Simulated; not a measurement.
Species: CHBr2Cl, charge 0, singlet. CHBr2Cl (dibromo(chloro)methane, SMILES BrC(Br)Cl).
B3LYP-D3(BJ)/def2-TZVP minimum from the program:
```
C
H 1 1.0802
Cl 1 1.7641 2 108.47
Br 1 1.9492 2 106.59 3 -120.38
Br 1 1.9492 2 106.59 3 120.38
```

Atomisation energy term by term, kcal/mol (programs: the program). Open shells are spin-unrestricted; no spin-orbit coupling. Correlated methods leave the cores frozen (noble-gas shells, and filled d and f shells in the p block). No relativity. CBS(X,Y): correlation extrapolated as X^-3, Hartree-Fock from the larger set. A bracket is a step between two methods taken in the basis named. Where a partner has so few electrons that a lower coupled-cluster level is exact, that level stands in. Spin-orbit terms, left out, reach several kcal/mol for Br and I, and more for heavier atoms.

| term | basis | kcal/mol |
|---|---|---|
| Hartree-Fock | def2-QZVPP | 199.70 |
| CCSD correlation | CBS(def2-TZVPP,def2-QZVPP) | 107.09 |
| (T) | CBS(def2-TZVPP,def2-QZVPP) | 12.22 |
| CCSDT(Q) - CCSD(T) | def2-SVP | 0.42 |
| minus zero-point energy | B3LYP-D3(BJ)/def2-TZVP, harmonic | -11.62 |
| sum: D0 |  | 307.8 |
